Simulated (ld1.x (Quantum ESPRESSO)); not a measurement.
Tl (Z = 81): TM pseudisation with PBE, fully relativistic reference atom.

Input for ld1.x (Quantum ESPRESSO) 7.5:

```
&input
   title='Tl', zed=81., rel=2, dft='PBE', iswitch=3,
   config='[Xe] 4f14 5d10 6s2 6p1', rel_dist='average',
   nld=7, rlderiv=2.95, eminld=-10.0, emaxld=5.0, deld=0.04
 /
 &inputp
   pseudotype=2, tm=.true., lloc=-1, rcloc=0.55,
   nlcc=.true., new_core_ps=.true., rcore=0.55,
   file_pseudopw='Tl.UPF', file_wfcaegen='ae.wfc', file_wfcncgen='nc.wfc', file_beta='beta', file_chi='chi'
 /
4
6S  1  0   2.00   0.00  2.25  2.25  0.0
6P  2  1   1.00   0.00  2.70  2.70  0.0
5D  3  2  10.00   0.00  1.80  1.80  0.0
4F  4  3  14.00   0.00  0.70  0.70  0.0
 &test
   configts(1)='4f14 5d10 6s2 6p1'
 /
```

Command:

```bash
ld1.x < Tl.in > Tl.out
```

The program printed (shortened: banner, matrices, multipoles, cross overlaps and the repeated all-electron block are left out):

```
Program LD1 v.7.5
     --------------------------- All-electron run ----------------------------

     Tl
     dirac relativistic calculation

     atomic number is 81.00
     dft =PBE   lsd =0 sic =0 latt =0  beta=0.20 tr2=1.0E-14
     Exchange-correlation= PBE
                           (   1   4   3   4   0   0   0)
     mesh =1281 r(mesh) = 100.03807 a.u. xmin = -7.00 dx = 0.01250
     1 Ry =  13.60569312 eV, c = 137.03599908

     n l j   nl                  e(Ry)          e(Ha)          e(eV)
     Spin orbit split results
     1 0 0.5 1S 1( 2.00)     -6283.4304     -3141.7152    -85490.4263
     2 0 0.5 2S 1( 2.00)     -1117.7709      -558.8854    -15208.0475
     2 1 0.5 2P 1( 2.00)     -1072.7581      -536.3790    -14595.6175
     2 1 1.5 2P 1( 4.00)      -920.9091      -460.4546    -12529.6071
     3 0 0.5 3S 1( 2.00)      -266.7651      -133.3826     -3629.5247
     3 1 0.5 3P 1( 2.00)      -246.5122      -123.2561     -3353.9689
     3 1 1.5 3P 1( 4.00)      -212.7526      -106.3763     -2894.6466
     4 0 0.5 4S 1( 2.00)       -59.5351       -29.7676      -810.0164
     4 1 0.5 4P 1( 2.00)       -50.8161       -25.4080      -691.3882
     4 1 1.5 4P 1( 4.00)       -42.6088       -21.3044      -579.7218
     3 2 1.5 3D 1( 4.00)      -179.4226       -89.7113     -2441.1683
     3 2 2.5 3D 1( 6.00)      -172.2150       -86.1075     -2343.1039
     5 0 0.5 5S 1( 2.00)        -9.5995        -4.7997      -130.6073
     5 1 0.5 5P 1( 2.00)        -6.6767        -3.3384       -90.8416
     5 1 1.5 5P 1( 4.00)        -5.1909        -2.5955       -70.6262
     4 2 1.5 4D 1( 4.00)       -28.4047       -14.2024      -386.4658
     4 2 2.5 4D 1( 6.00)       -26.8739       -13.4370      -365.6381
     4 3 2.5 4F 1( 6.00)        -8.5406        -4.2703      -116.2004
     4 3 3.5 4F 1( 8.00)        -8.2026        -4.1013      -111.6019
     5 2 1.5 5D 1( 4.00)        -1.2329        -0.6165       -16.7751
     5 2 2.5 5D 1( 6.00)        -1.0716        -0.5358       -14.5795
     6 0 0.5 6S 1( 2.00)        -0.6998        -0.3499        -9.5208
     6 1 0.5 6P 1( 0.33)        -0.2313        -0.1157        -3.1470
     6 1 1.5 6P 1( 0.67)        -0.1551        -0.0776        -2.1108
     Averaged results
     1 0     1S 1( 2.00)     -6283.4304     -3141.7152    -85490.4263
     2 0     2S 1( 2.00)     -1117.7709      -558.8854    -15208.0475
     2 1     2P 1( 6.00)      -971.5255      -485.7627    -13218.2772
     3 0     3S 1( 2.00)      -266.7651      -133.3826     -3629.5247
     3 1     3P 1( 6.00)      -224.0058      -112.0029     -3047.7540
     4 0     4S 1( 2.00)       -59.5351       -29.7676      -810.0164
     4 1     4P 1( 6.00)       -45.3445       -22.6723      -616.9439
     3 2     3D 1(10.00)      -175.0980       -87.5490     -2382.3296
     5 0     5S 1( 2.00)        -9.5995        -4.7997      -130.6073
     5 1     5P 1( 6.00)        -5.6862        -2.8431       -77.3646
     4 2     4D 1(10.00)       -27.4862       -13.7431      -373.9692
     4 3     4F 1(14.00)        -8.3474        -4.1737      -113.5727
     5 2     5D 1(10.00)        -1.1361        -0.5681       -15.4577
     6 0     6S 1( 2.00)        -0.6998        -0.3499        -9.5208
     6 1     6P 1( 1.00)        -0.1805        -0.0903        -2.4562

     final scf error:  6.3E-15 reached in  37 iterations

     Etot =  -40577.732875 Ry,  -20288.866437 Ha, -552088.181124 eV

     Ekin =   47041.280243 Ry,   23520.640122 Ha,  640029.223101 eV
     Encl = -102559.501488 Ry,  -51279.750744 Ha,-1395393.104093 eV
     Eh   =   15704.361728 Ry,    7852.180864 Ha,  213668.726361 eV
     Exc  =    -763.873358 Ry,    -381.936679 Ha,  -10393.026493 eV

     normalization and overlap integrals

     s(1S/1S) =  1.000000  <r> =   0.0163  <r2> =    0.0004  r(max) =   0.0100
     s(2S/2S) =  1.000000  <r> =   0.0680  <r2> =    0.0055  r(max) =   0.0582
     s(2P/2P) =  1.000000  <r> =   0.0559  <r2> =    0.0039  r(max) =   0.0431
     s(2P/2P) =  1.000000  <r> =   0.0647  <r2> =    0.0051  r(max) =   0.0507
     s(3S/3S) =  1.000000  <r> =   0.1770  <r2> =    0.0360  r(max) =   0.1642
     s(3P/3P) =  1.000000  <r> =   0.1674  <r2> =    0.0327  r(max) =   0.1523
     s(3P/3P) =  1.000000  <r> =   0.1835  <r2> =    0.0391  r(max) =   0.1683
     s(4S/4S) =  1.000000  <r> =   0.3914  <r2> =    0.1731  r(max) =   0.3699
     s(4P/4P) =  1.000000  <r> =   0.3931  <r2> =    0.1760  r(max) =   0.3653
     s(4P/4P) =  1.000000  <r> =   0.4274  <r2> =    0.2077  r(max) =   0.3987
     s(3D/3D) =  1.000000  <r> =   0.1595  <r2> =    0.0299  r(max) =   0.1311
     s(3D/3D) =  1.000000  <r> =   0.1644  <r2> =    0.0316  r(max) =   0.1344
     s(5S/5S) =  1.000000  <r> =   0.8778  <r2> =    0.8642  r(max) =   0.8131
     s(5P/5P) =  1.000000  <r> =   0.9419  <r2> =    1.0016  r(max) =   0.8547
     s(5P/5P) =  1.000000  <r> =   1.0364  <r2> =    1.2139  r(max) =   0.9329
     s(4D/4D) =  1.000000  <r> =   0.4334  <r2> =    0.2171  r(max) =   0.3889
     s(4D/4D) =  1.000000  <r> =   0.4445  <r2> =    0.2281  r(max) =   0.3987
     s(4F/4F) =  1.000000  <r> =   0.4645  <r2> =    0.2594  r(max) =   0.3563
     s(4F/4F) =  1.000000  <r> =   0.4710  <r2> =    0.2667  r(max) =   0.3608
     s(5D/5D) =  1.000000  <r> =   1.3587  <r2> =    2.1692  r(max) =   1.0975
     s(5D/5D) =  1.000000  <r> =   1.4159  <r2> =    2.3646  r(max) =   1.1253
     s(6S/6S) =  1.000000  <r> =   2.4806  <r2> =    7.0348  r(max) =   2.0762
     s(6P/6P) =  1.000000  <r> =   3.4129  <r2> =   13.7846  r(max) =   2.6001
     s(6P/6P) =  1.000000  <r> =   4.0534  <r2> =   19.5726  r(max) =   3.0589

     ------------------------ End of All-electron run ------------------------

     --------------------- Generating NC pseudopotential ---------------------

      Generating local potential from pseudized AE potential:
      Matching radius rcloc =   0.5500

      Local pseudo, rcloc= 0.552 Estimated cut-off energy=    80.34 Ry

      Computing core charge for nlcc:

       r > 0.55 : true rho core
      Core charge pseudized with two Bessel functions
      Integrated core pseudo-charge :  35.54

     Fully relativistic calculation: |psi|^2

     Wfc 6S LC norm =  0.99991618 SC norm =  0.00008227 missing  0.00000155

     Wfc 6P LC norm =  0.99995810 SC norm =  0.00004178 missing  0.00000012

     Wfc 6P LC norm =  0.99997141 SC norm =  0.00002530 missing  0.00000329

     Wfc 5D LC norm =  0.99971226 SC norm =  0.00028772 missing  0.00000002

     Wfc 5D LC norm =  0.99973334 SC norm =  0.00026632 missing  0.00000034

     Wfc 4F LC norm =  0.99850717 SC norm =  0.00149283 missing  0.00000000

     Wfc 4F LC norm =  0.99853776 SC norm =  0.00146224 missing  0.00000000

      Wfc   6S  rcut= 2.238  Using Troullier-Martins method

      Wfc   6P  rcut= 2.733  Using Troullier-Martins method

      Wfc   6P  rcut= 2.733  Using Troullier-Martins method

      Wfc   5D  rcut= 1.787  Using Troullier-Martins method

      Wfc   5D  rcut= 1.787  Using Troullier-Martins method

      Wfc   4F  rcut= 0.709  Using Troullier-Martins method

      Wfc   4F  rcut= 0.709  Using Troullier-Martins method

     ------------------- End of pseudopotential generation -------------------

     Computing logarithmic derivative in   2.96483
     Computing logarithmic derivative in   2.96483
     Computing the partial wave expansion
     R is outside the sphere for l=    0 j= 0.50
     R is outside the sphere for l=    1 j= 0.50
     R is outside the sphere for l=    1 j= 1.50
     R is outside the sphere for l=    2 j= 1.50
     R is outside the sphere for l=    2 j= 2.50
     R is outside the sphere for l=    3 j= 2.50
     R is outside the sphere for l=    3 j= 3.50

     ---------------------- Testing the pseudopotential ----------------------

     Tl
     dirac relativistic calculation

     atomic number is 81.00   valence charge is 27.00
     dft =PBE   lsd =0 sic =0 latt =0  beta=0.20 tr2=1.0E-14
     mesh =1281 r(mesh) = 100.03807 xmin = -7.00 dx = 0.01250

     n l  j  nl             e AE (Ry)       e PS (Ry)    De AE-PS (Ry)
     4 3 2.5 4F   1( 6.00)       -8.54057       -8.54026       -0.00031
     4 3 3.5 4F   1( 8.00)       -8.20259       -8.20304        0.00045
     3 2 1.5 5D   1( 4.00)       -1.23294       -1.23294       -0.00000
     3 2 2.5 5D   1( 6.00)       -1.07157       -1.07159        0.00001
     1 0 0.5 6S   1( 2.00)       -0.69977       -0.69977        0.00000
     2 1 0.5 6P   1( 0.33)       -0.23130       -0.23130       -0.00000
     2 1 1.5 6P   1( 0.67)       -0.15514       -0.15514        0.00000

     eps = 4.2E-15  iter = 19

     Etot =  -40577.732875 Ry,  -20288.866437 Ha, -552088.181124 eV
     Etotps = -1011.495469 Ry,    -505.747734 Ha,  -13762.096940 eV

     Ekin =    1357.990511 Ry,     678.995256 Ha,   18476.402162 eV
     Encl =   -2585.764696 Ry,   -1292.882348 Ha,  -35181.120938 eV
     Ehrt =     724.352528 Ry,     362.176264 Ha,    9855.318211 eV
     Ecxc =    -270.344514 Ry,    -135.172257 Ha,   -3678.224496 eV
     (Ecc =    -165.778174 Ry,     -82.889087 Ha,   -2255.526962 eV)
     Epseu=    -237.729298 Ry,    -118.864649 Ha,   -3234.471879 eV

     ---------------------- End of pseudopotential test ----------------------
```

A Bessel basis up to 400 Ry misses an occupied level by 1.02 Ry, so cutoffs were not judged. Note: ghost states, extra bound levels that the all-electron valence spectrum of the same l lacks: s at -1719.8 eV, p3/2 at -1015.1 eV, p1/2 at -999.4 eV, s at -457.3 eV, p3/2 at -143.8 eV and 3 more (other channels not judged).

Generation and configuration tests took about 3.5 s on one core of a shared server CPU.

Transferability test of the new file with ld1.x, input:

```
&input
   title='Tl', zed=81., rel=2, dft='PBE', iswitch=2,
   config='[Xe] 4f14 5d10 6s2 6p1', rel_dist='average'
 /
 &test
   file_pseudo='Tl.UPF', nconf=8,
   configts(1)='4f14 5d10 6s2 6p1',
   configts(2)='4f14 5d10 6s2 6p0',
   configts(3)='4f14 5d10 6s1 6p0',
   configts(4)='4f14 5d10 6s0 6p0',
   configts(5)='4f14 5d10 6s0 6p3',
   configts(6)='4f14 5d10 6s1 6p2',
   configts(7)='4f14 5d9 6s2 6p1',
   configts(8)='4f14 5d9 6s2 6p2'
 /
```

```bash
ld1.x < Tl.test.in > Tl.test.out
```

Pseudopotential blocks of its output, shortened (energy terms left out; the distinct warnings before each block abridged to one line each):

```
     ---------------------- Testing the pseudopotential ----------------------

     n l  j  nl             e AE (Ry)       e PS (Ry)    De AE-PS (Ry)
     4 3 2.5 4F   1( 6.00)       -8.54057       -8.54026       -0.00031
     4 3 3.5 4F   1( 8.00)       -8.20259       -8.20304        0.00045
     3 2 1.5 5D   1( 4.00)       -1.23294       -1.23294       -0.00000
     3 2 2.5 5D   1( 6.00)       -1.07157       -1.07159        0.00001
     1 0 0.5 6S   1( 2.00)       -0.69977       -0.69977        0.00000
     2 1 0.5 6P   1( 0.33)       -0.23130       -0.23130       -0.00000
     2 1 1.5 6P   1( 0.67)       -0.15514       -0.15514        0.00000

     eps = 4.6E-15  iter = 19

     Etot =  -40577.732875 Ry,  -20288.866438 Ha, -552088.181125 eV
     Etotps = -1011.495469 Ry,    -505.747734 Ha,  -13762.096942 eV

     ---------------------- End of pseudopotential test ----------------------

          ---------------------- Testing the pseudopotential ----------------------

     n l  j  nl             e AE (Ry)       e PS (Ry)    De AE-PS (Ry)
     4 3 2.5 4F   1( 6.00)       -9.07857       -9.06738       -0.01118  !
     4 3 3.5 4F   1( 8.00)       -8.74059       -8.73019       -0.01039  !
     3 2 1.5 5D   1( 4.00)       -1.77070       -1.76782       -0.00288
     3 2 2.5 5D   1( 6.00)       -1.60847       -1.60588       -0.00259
     1 0 0.5 6S   1( 2.00)       -1.19881       -1.19905        0.00024
     2 1 0.5 6P   1( 0.00)       -0.68194       -0.68232        0.00038
     2 1 1.5 6P   1( 0.00)       -0.57553       -0.57602        0.00049

     eps = 7.9E-15  iter = 17

     Etot =  -40577.345331 Ry,  -20288.672665 Ha, -552082.908317 eV
     Etotps = -1011.107785 Ry,    -505.553893 Ha,  -13756.822240 eV
     dEtot_ae =       0.387544 Ry
     dEtot_ps =       0.387683 Ry,   Delta E=      -0.000139 Ry

     ---------------------- End of pseudopotential test ----------------------

          ---------------------- Testing the pseudopotential ----------------------

     n l  j  nl             e AE (Ry)       e PS (Ry)    De AE-PS (Ry)
     4 3 2.5 4F   1( 6.00)       -9.85784       -9.82436       -0.03348  !
     4 3 3.5 4F   1( 8.00)       -9.51984       -9.48726       -0.03259  !
     3 2 1.5 5D   1( 4.00)       -2.53633       -2.53010       -0.00623  !
     3 2 2.5 5D   1( 6.00)       -2.37075       -2.36525       -0.00550  !
     1 0 0.5 6S   1( 1.00)       -1.86441       -1.86623        0.00182
     2 1 0.5 6P   1( 0.00)       -1.28421       -1.28620        0.00199
     2 1 1.5 6P   1( 0.00)       -1.14115       -1.14336        0.00222

     eps = 8.1E-15  iter = 18

     Etot =  -40575.817648 Ry,  -20287.908824 Ha, -552062.123132 eV
     Etotps = -1009.579228 Ry,    -504.789614 Ha,  -13736.025156 eV
     dEtot_ae =       1.915227 Ry
     dEtot_ps =       1.916241 Ry,   Delta E=      -0.001014 Ry

     ---------------------- End of pseudopotential test ----------------------

          ---------------------- Testing the pseudopotential ----------------------

     n l  j  nl             e AE (Ry)       e PS (Ry)    De AE-PS (Ry)
     4 3 2.5 4F   1( 6.00)      -10.70233      -10.64770       -0.05464  !
     4 3 3.5 4F   1( 8.00)      -10.36428      -10.31067       -0.05362  !
     3 2 1.5 5D   1( 4.00)       -3.35789       -3.35122       -0.00668  !
     3 2 2.5 5D   1( 6.00)       -3.18832       -3.18275       -0.00557  !
     1 0 0.5 6S   1( 0.00)       -2.57253       -2.57870        0.00616  !
     2 1 0.5 6P   1( 0.00)       -1.93423       -1.94046        0.00623  !
     2 1 1.5 6P   1( 0.00)       -1.75549       -1.76245        0.00696  !

     eps = 6.3E-15  iter = 14

     Etot =  -40573.602351 Ry,  -20286.801175 Ha, -552031.982475 eV
     Etotps = -1007.360258 Ry,    -503.680129 Ha,  -13705.834532 eV
     dEtot_ae =       4.130525 Ry
     dEtot_ps =       4.135211 Ry,   Delta E=      -0.004686 Ry

     ---------------------- End of pseudopotential test ----------------------

          ---------------------- Testing the pseudopotential ----------------------

     n l  j  nl             e AE (Ry)       e PS (Ry)    De AE-PS (Ry)
     4 3 2.5 4F   1( 6.00)       -8.80739       -8.79763       -0.00976  !
     4 3 3.5 4F   1( 8.00)       -8.46941       -8.46046       -0.00895  !
     3 2 1.5 5D   1( 4.00)       -1.48554       -1.48597        0.00043
     3 2 2.5 5D   1( 6.00)       -1.32076       -1.32126        0.00050
     1 0 0.5 6S   1( 0.00)       -0.86752       -0.86805        0.00053
     2 1 0.5 6P   1( 1.00)       -0.35638       -0.35636       -0.00002
     2 1 1.5 6P   1( 2.00)       -0.25814       -0.25765       -0.00049

     eps = 3.1E-15  iter = 20

     Etot =  -40576.633745 Ry,  -20288.316872 Ha, -552073.226694 eV
     Etotps = -1010.395584 Ry,    -505.197792 Ha,  -13747.132252 eV
     dEtot_ae =       1.099130 Ry
     dEtot_ps =       1.099884 Ry,   Delta E=      -0.000754 Ry

     ---------------------- End of pseudopotential test ----------------------

          ---------------------- Testing the pseudopotential ----------------------

     n l  j  nl             e AE (Ry)       e PS (Ry)    De AE-PS (Ry)
     4 3 2.5 4F   1( 6.00)       -8.68019       -8.67403       -0.00615  !
     4 3 3.5 4F   1( 8.00)       -8.34220       -8.33684       -0.00536  !
     3 2 1.5 5D   1( 4.00)       -1.36592       -1.36573       -0.00019
     3 2 2.5 5D   1( 6.00)       -1.20284       -1.20272       -0.00012
     1 0 0.5 6S   1( 1.00)       -0.78962       -0.78982        0.00020
     2 1 0.5 6P   1( 0.67)       -0.29800       -0.29798       -0.00002
     2 1 1.5 6P   1( 1.33)       -0.20990       -0.20968       -0.00022

     eps = 8.3E-15  iter = 16

     Etot =  -40577.197535 Ry,  -20288.598767 Ha, -552080.897450 eV
     Etotps = -1010.959966 Ry,    -505.479983 Ha,  -13754.811056 eV
     dEtot_ae =       0.535340 Ry
     dEtot_ps =       0.535503 Ry,   Delta E=      -0.000163 Ry

     ---------------------- End of pseudopotential test ----------------------

          ---------------------- Testing the pseudopotential ----------------------

     n l  j  nl             e AE (Ry)       e PS (Ry)    De AE-PS (Ry)
     4 3 2.5 4F   1( 6.00)       -9.51770       -9.56064        0.04294  !
     4 3 3.5 4F   1( 8.00)       -9.17955       -9.22306        0.04351  !
     3 2 1.5 5D   1( 3.60)       -2.10918       -2.11549        0.00631  !
     3 2 2.5 5D   1( 5.40)       -1.93767       -1.94316        0.00550  !
     1 0 0.5 6S   1( 2.00)       -1.37576       -1.37251       -0.00326
     2 1 0.5 6P   1( 0.33)       -0.81142       -0.80778       -0.00364
     2 1 1.5 6P   1( 0.67)       -0.68302       -0.67874       -0.00428

     eps = 3.4E-15  iter = 14

     Etot =  -40576.174263 Ry,  -20288.087131 Ha, -552066.975125 eV
     Etotps = -1009.933635 Ry,    -504.966818 Ha,  -13740.847113 eV
     dEtot_ae =       1.558612 Ry
     dEtot_ps =       1.561834 Ry,   Delta E=      -0.003221 Ry

     ---------------------- End of pseudopotential test ----------------------

          Warning: n=3, l=2 expected 0 nodes, found 1
     ---------------------- Testing the pseudopotential ----------------------

     n l  j  nl             e AE (Ry)       e PS (Ry)    De AE-PS (Ry)
     4 3 2.5 4F   1( 6.00)       -8.95752       -9.01393        0.05641  !
     4 3 3.5 4F   1( 8.00)       -8.61938       -8.67632        0.05694  !
     3 2 1.5 5D   1( 3.60)       -1.55138       -1.56346        0.01208  !
     3 2 2.5 5D   1( 5.40)       -1.38065       -1.39164        0.01098  !
     1 0 0.5 6S   1( 2.00)       -0.85510       -0.85368       -0.00142
     2 1 0.5 6P   1( 0.67)       -0.33124       -0.32941       -0.00183
     2 1 1.5 6P   1( 1.33)       -0.22968       -0.22723       -0.00245

     eps = 2.0E-15  iter = 15

     Etot =  -40576.661882 Ry,  -20288.330941 Ha, -552073.609517 eV
     Etotps = -1010.417971 Ry,    -505.208985 Ha,  -13747.436838 eV
     dEtot_ae =       1.070993 Ry
     dEtot_ps =       1.077498 Ry,   Delta E=      -0.006504 Ry

     ---------------------- End of pseudopotential test ----------------------
```
